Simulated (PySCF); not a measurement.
## Rf⁹¹⁺: ionisation energy

Rf⁹¹⁺ [Ne] 3s2 3p1 [3p1/2^1, M_J = 1/2] → Rf⁹²⁺ [Ne] 3s2, as a difference of total energies. Calculation: PySCF 2.14, in an even-tempered Gaussian basis (17 s from 43 bohr⁻², ratio 2.4; 15 p from 55 bohr⁻², ratio 2.4; 4 d from 180 bohr⁻², ratio 2.6; 4 f from 270 bohr⁻², ratio 2.6); the two-component X2C-1e Hamiltonian. Correlated levels: 1s2 frozen; the 50 highest virtual spinors dropped. "Screened" scales the spin-orbit matrix elements by Boettger's factors to mimic the two-electron term; Breit and QED terms are absent.

```csv
method,ionisation energy (eV)
GHF (spin-free),14486.4
GMP2 (spin-free),14487.2
GHF (screened spin-orbit),16007.5
GMP2 (screened spin-orbit),16007.1
```

Breit and QED terms and the two-electron picture change are absent.

The spin-free rows lack the spin-orbit shift.

For comparison: 16000 ± 300 eV (theoretical estimate listed by NIST; NIST Atomic Spectra Database, ionization energies).
